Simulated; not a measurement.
Species: the polonium ion Po55+. Configuration: [Ar] 3d10 4s1. Calculated with a radial shooting solver on a logarithmic mesh with Libxc functionals: Dirac Kohn-Sham, PBE, spin-unpolarised, spherical densities, finite nucleus; Fermi nuclear charge, rms radius 5.5628 fm.

Normalised radial functions P(r) = r R(r) (large component), r in bohr:

r          2p3/2    3p1/2
0.001535  0.0360   0.0967
0.001731  0.0449   0.1096
0.001952  0.0559   0.1244
0.002183  0.0685   0.1403
0.002461  0.0851   0.1599
0.002775  0.1056   0.1825
0.003129  0.1307   0.2086
0.0035    0.1593   0.2367
0.003946  0.1965   0.2713
0.004449  0.2419   0.3112
0.005016  0.2969   0.3572
0.00561   0.3586   0.4063
0.006326  0.4375   0.4661
0.007132  0.5318   0.5342
0.008042  0.6438   0.6112
0.009067  0.7757   0.6974
0.01014   0.9186   0.7864
0.01143   1.0949   0.8903
0.01289   1.2964   1.0022
0.01454   1.5235   1.1199
0.01626   1.7580   1.2324
0.01833   2.0310   1.3512
0.02067   2.3218   1.4620
0.0233    2.6234   1.5566
0.02607   2.9053   1.6210
0.02939   3.1954   1.6530
0.03314   3.4568   1.6333
0.03736   3.6712   1.5477
0.04179   3.8114   1.3965
0.04712   3.8797   1.1483
0.05312   3.8485   0.8057
0.0599    3.7085   0.3715
0.067     3.4794  -0.1048
0.07554   3.1381  -0.6672
0.08517   2.7185  -1.2468
0.09603   2.2512  -1.7961
0.1083    1.7727  -2.2624
0.1211    1.3480  -2.5781
0.1365    0.9459  -2.7519
0.154     0.6188  -2.7372
0.1736    0.3741  -2.5421
0.1942    0.2161  -2.2276
0.2189    0.1091  -1.8014
0.2468    0.0493  -1.3467
0.2783    0.0197  -0.9243
0.3113    0.0074  -0.5977
0.3509    0.0022  -0.3389
0.3957    0.0006  -0.1711
0.4461    0.0001  -0.0759
0.499     0.0000  -0.0312
0.5626    0.0000  -0.0103
0.6344    0.0000  -0.0028
0.7153    0.0000  -0.0006
0.8       0.0000  -0.0001
0.902     0.0000  0.0000
1.017     0.0000  0.0000

2p3/2: eigenvalue -16823.3 eV, 0 radial nodes, <r> = 0.0619 bohr, 90 % of the charge inside 0.100 bohr. 3p1/2: eigenvalue -6766.5 eV, 1 radial node at r = 0.0654 bohr, <r> = 0.155 bohr, 90 % of the charge inside 0.233 bohr.

The run behind this took 0.1 s (wall time) on one thread (processor not recorded).
